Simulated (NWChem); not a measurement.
```
               SMILES  formula       geometry optimised at
-  ------------------  -------  --------------------------
A  [OH][SnH]([OH])[F]  SnH3O2F         PBE-D3(BJ)/def2-SVP
B  [OH][Bi]([Cl])[Cl]  BiHOCl2               PBE0/def2-SVP
C  [OH][In]([NH2])[F]  InNH3OF               PBE0/def2-SVP
D      [GeH3][Zn][SH]  ZnGeH4S  B3LYP/6-31G* (spherical d)
```

Problem. Rank by dipole moment, lowest first, as NWChem gives it at Hartree-Fock/def2-SVP; def2 core potentials past Kr. Flexible species stand in one conformer each, which need not be the lowest.

Solution. A (0.98 D), D (1.36 D), C (2.29 D), B (3.28 D)
